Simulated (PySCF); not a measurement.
**Adding and removing an electron: CaAt**

UHF; basis Ca def2-SVP, At def2-SVP with ECP60; scalar-relativistic core potentials; PySCF 2.14. Neutral (UHF): doublet (σ ↑), Re = 3.014 Å, ωe = 203 cm⁻¹, De = 2.42 eV, HOMO -6.13 eV, LUMO -0.16 eV.

CaAt⁺ (RHF): singlet (closed shell), Re = 2.855 Å, ωe = 255 cm⁻¹. The energies at the minima are -938.10319 hartree for CaAt and -937.89065 for CaAt⁺.

Task: Work out the adiabatic ionisation energy, without and with harmonic zero-point energies (1 hartree = 27.2114 eV, 1 eV = 8065.5 cm⁻¹), and the change of the bond length.

Result: At HF: 0.21254 hartree = 5.784 eV between the minima; the zero-point term (255.0 − 203.0)/2 cm⁻¹ = +0.003 eV makes it 5.787 eV. Re changes by -15.9 pm against the neutral. The electron leaves a σ orbital; in so polar a molecule the change of length follows mostly from the change of the ionic charges.

These are scalar-relativistic numbers at best; spin–orbit coupling would shift them, the dissociation energy most. Hartree–Fock leaves out correlation, which carries a large part of most bond energies and some tenths to 1 eV of ionisation energies. States were picked by a PBE0 search and need not be the measured ground states.

Neutral and ion stand on different kinds of reference determinant, which adds to the error of the difference.
